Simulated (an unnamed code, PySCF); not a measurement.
This PySCF input computes a CCSD(T)/cc-pVDZ energy:

```python
from pyscf import gto, scf, mp, cc as ccmod

mol = gto.M(
    atom='''
    F     0.09702274   -0.21372001   -0.65924507
    F     1.90222738   -0.51284677    0.82747112
    H     1.11828981   -0.37846213    0.19861246
    F    -2.00182361    0.73223562   -0.15073984
    H    -1.09512840    0.32744259   -0.35598838
    ''',
    basis='cc-pvdz',
    charge=-1,
    spin=0,
    verbose=4,
)

mf = scf.RHF(mol)
mf.conv_tol = 1e-10
mf.max_cycle = 100
mf.kernel()
mp2 = mp.MP2(mf, frozen=3).run()
cc = ccmod.CCSD(mf, frozen=3)
cc.max_cycle = 100
cc.kernel()
et = cc.ccsd_t()
print(f'E(CCSD(T)) = {cc.e_tot + et:.9f}')
```

**Question.** Write an input for the same energy in the unnamed code and say what it gives.

**Answer.** 
Unnamed-code input:
```yaml
crystal:
  periodic: [false, false, false]
  atoms:
    - {symbol: F, position_ang: [0.09702274, -0.21372001, -0.65924507]}
    - {symbol: F, position_ang: [1.90222738, -0.51284677, 0.82747112]}
    - {symbol: H, position_ang: [1.11828981, -0.37846213, 0.19861246]}
    - {symbol: F, position_ang: [-2.00182361, 0.73223562, -0.15073984]}
    - {symbol: H, position_ang: [-1.09512840, 0.32744259, -0.35598838]}
basis:
  gaussian:
    orbitals: cc-pVDZ
total_charge: -1
magnetization: {spin_polarized: false}
correlation: {method: ccsd_t, electrons: outside_noble_gas}
```
It gives -300.17283 Eh, and PySCF -300.17283 Eh, a difference of 0.00 mEh.

It need not be the lowest isomer of its formula.
